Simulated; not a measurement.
Consider the redistribution: `C[NH][InH][OH]` + `OB[SiH3]` → `[OH][InH][OH]` + `CNB[SiH3]`.

Calculated with an electronic-structure code (gas phase, PBE0-D4/def2-TZVP geometries, no zero-point term in ΔE). CCSD(T)/CBS is the MP2 limit (def2-TZVPP, def2-QZVPP) plus CCSD(T) − MP2 in def2-TZVPP, frozen cores. DFT in def2-TZVPP. B3LYP here is the variant with VWN-RPA as its local correlation; programs differ in this. def2 core potentials past Kr. For In outer-core shells are correlated without core-valence functions, which leaves a few kJ/mol of doubt a bond. Each species was taken in one conformer, which may not be the lowest.

Task: Is it downhill or uphill in electronic energy at CCSD(T)/CBS, and by how much? (An estimate is asked.)

Result: The calculation gave: Downhill: ΔE = -47.5 kJ/mol.

Task: What do these levels give: B3LYP-D4, ωB97X-V, B2PLYP, PBE, r2SCAN, PBE0, HF/def2-TZVPP, MP2/def2-TZVPP, SCS-MP2/def2-TZVPP, SCS-MP2/def2-QZVPP, HF/CBS(def2), MP2/CBS(def2)? (Estimate.)

Result: Computed: B3LYP-D4 -48.9, ωB97X-V -46.8, B2PLYP -48.8, PBE -53.3, r2SCAN -52.4, PBE0 -49.9, HF/def2-TZVPP -39.4, MP2/def2-TZVPP -46.9, SCS-MP2/def2-TZVPP -46.0, SCS-MP2/def2-QZVPP -47.1, HF/CBS(def2) -39.5, MP2/CBS(def2) -48.8 kJ/mol.

Largest T1 diagnostic among the species: 0.017.

From PBE to PBE0 (25 % exact exchange), in def2-TZVPP and without D4, ΔE moves by +3.4 kJ/mol. In def2-TZVPP, CCSD(T) changes the Hartree–Fock value by −6.2 kJ/mol (the triples alone add −1.7 kJ/mol) and MP2 changes it by −7.5 kJ/mol.

Wall times of runs on species here (6 to 12 atoms): PBE0-D4/def2-TZVPP single point (4 runs), 1.9 to 4.3 s each; CCSD(T)/def2-TZVPP single point (4 runs), 23 s to 9.9 min each. They ran on 2 to 4 threads of Arm Neoverse N1 or Arm Neoverse V1 (where recorded). Some hosts were shared with other jobs. The program was a development build.
